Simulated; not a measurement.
Results of a calculation; reference values are marked as such.
The rutherfordium ion Rf+, configuration [Rn] 5f14 6d1 7p2 (not the ground configuration). Level of theory: scalar-relativistic Kohn-Sham, r2SCAN, spin-polarised, spherical densities, finite nucleus; open shells are filled with parallel spins first (spin-orbit coupling, left out, can overturn this in heavy ions); meta-GGA in the generalised Kohn-Sham scheme; Fermi nuclear charge, rms radius 5.95 fm (estimated from 0.836 A^(1/3) + 0.57 fm) (a radial shooting solver on a logarithmic mesh with Libxc functionals).

Radial electron density D(r) = 4 pi r^2 rho(r):

| r (bohr) | D(r) (e/bohr) | spin D(r) |
|---|---|---|
| 0.0007894 | 33.24 | -0.0000369 |
| 0.001087 | 47.63 | -0.0000502 |
| 0.001497 | 66.48 | -0.0000637 |
| 0.002078 | 90.21 | -0.0000702 |
| 0.002862 | 115.9 | -0.0000508 |
| 0.003941 | 139.7 | 0.0000361 |
| 0.005471 | 155.4 | 0.000285 |
| 0.007534 | 156.0 | 0.000843 |
| 0.01038 | 143.9 | 0.00194 |
| 0.0144 | 135.2 | 0.00379 |
| 0.01984 | 153.9 | 0.00606 |
| 0.02732 | 195.6 | 0.00794 |
| 0.03792 | 210.9 | 0.00978 |
| 0.05222 | 178.4 | 0.0165 |
| 0.07191 | 175.9 | 0.0282 |
| 0.09983 | 209.6 | 0.0170 |
| 0.1375 | 165.1 | -0.0124 |
| 0.1893 | 140.9 | 0.0267 |
| 0.2628 | 154.1 | 0.0347 |
| 0.3619 | 83.72 | 0.00799 |
| 0.5024 | 59.02 | 0.104 |
| 0.6919 | 52.02 | -0.0171 |
| 0.9529 | 29.55 | 0.0822 |
| 1.323 | 15.01 | 0.433 |
| 1.822 | 5.315 | 0.546 |
| 2.509 | 1.427 | 0.715 |
| 3.482 | 0.8799 | 0.843 |
| 4.796 | 0.4678 | 0.467 |
| 6.604 | 0.08849 | 0.0885 |
| 9.168 | 0.003946 | 0.00395 |

D(r) has 5 maxima, at r = 0.00652, 0.0350, 0.101, 0.241, 0.553 bohr, and minima at 0.0141, 0.0623, 0.173, 0.475 bohr, inside which lie 1.80, 10.66, 30.28, 63.07 electrons.

Time and hardware: the run behind this took 0.46 s on one thread (processor not recorded).
